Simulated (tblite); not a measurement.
Compound: C6H5NP2S.
Cartesian coordinates in Å at the GFN2-xTB level; atoms count from 1:
```xyz
15
C6H5NP2S angstrom
C     -3.0762    0.1053   -0.0308
S     -1.9402   -1.2902    0.1994
C     -0.3115   -0.5914    0.1930
C      0.6826   -1.5504    0.3624
P      2.3935   -1.3559    0.4238
C      2.5901    0.3757    0.2189
C      3.9233    0.8262    0.2301
N      5.0107    1.1959    0.2403
P      1.3950    1.6331    0.0020
C     -0.1022    0.7662    0.0343
H     -4.0692   -0.3338   -0.0240
H     -2.9814    0.8081    0.7921
H     -2.8950    0.5844   -0.9890
H      0.3402   -2.5733    0.4723
H     -0.9639    1.4081   -0.0891
```

All values are computed: GFN2-xTB (tblite) harmonic vibrations without scaling, gas phase. Errors from tens to a few hundred cm⁻¹ against measured bands are possible. One conformer, not necessarily the lowest.

Harmonic wavenumbers (cm⁻¹): 34.7, 59.5, 112.6, 167.7, 183.2, 187.7, 235.8, 252.0, 270.9, 302.0, 381.6, 439.0, 497.8, 505.6, 543.2, 566.0, 729.7, 759.2, 800.2, 810.6, 883.0, 893.5, 933.0, 948.0, 1002.3, 1123.8, 1140.6, 1257.3, 1313.2, 1389.7, 1440.5, 1447.8, 1451.9, 2336.4, 3023.7, 3033.0, 3035.1, 3056.1, 3065.4.

A = 2151, B = 487.3, C = 398.3 MHz; mass 184.962 u (most abundant isotopes); point group Cs, symmetry number 1.

Question: What is the zero-point energy?

Answer: Half the sum of the wavenumbers: 20307 cm⁻¹ = 242.92 kJ/mol.

Question: Give the ideal-gas entropy at 500 K and 1 bar in the rigid-rotor, harmonic-oscillator model (classical rotation).

Answer: Translation 184.71, rotation 136.24, vibration 222.07: S = 543.0 J/(mol K).

Question: And Cp and H(500 K) − H(0)?

Answer: Cp = 226.13 J/(mol K), of which vibrations give 192.87 (their classical limit is 39 R = 324.3); H(500 K) − H(0) = 71.61 kJ/mol without the zero-point energy, 54.98 from vibrations.

Question: How do the functions run with temperature in this model?

Answer: 
```tsv
T (K)	S (J/(mol K))	Cp (J/(mol K))	H − H(0) (kJ/mol)	G − H(0) (kJ/mol)	ln q(vib)
100	308.1	84.7	5.69	-25.12	2.05
200	381.6	130.7	16.55	-59.76	5.00
300	442.1	169.3	31.61	-101.01	7.94
800	660.8	273.6	147.35	-381.29	20.84
1000	724.1	292.9	204.12	-519.94	25.16
```

q(vib) and H(0) count from the zero-point level.

Question: Blend soft modes into free rotors: weight 1/[1 + (100 cm⁻¹/ν̃)⁴] for the oscillator and the rest for a rotor with moment μB/(μ + B), μ = h/(8π²ν), B = 10⁻⁴⁴ kg m². What vibrational entropy results?

Answer: 204.97 J/(mol K) in place of 222.07, which changes −T·S at 500 K by +8.55 kJ/mol.

Question: What must be added to the electronic energy to get the Gibbs energy at 500 K and 1 bar?

Answer: ZPE + [H(500 K) − H(0)] − T·S = 242.92 + 71.61 − 271.51 = 43.02 kJ/mol.

Hindered rotation and anharmonicity are outside this model. Other conformers, if any are populated, would add a mixing term that is left out.
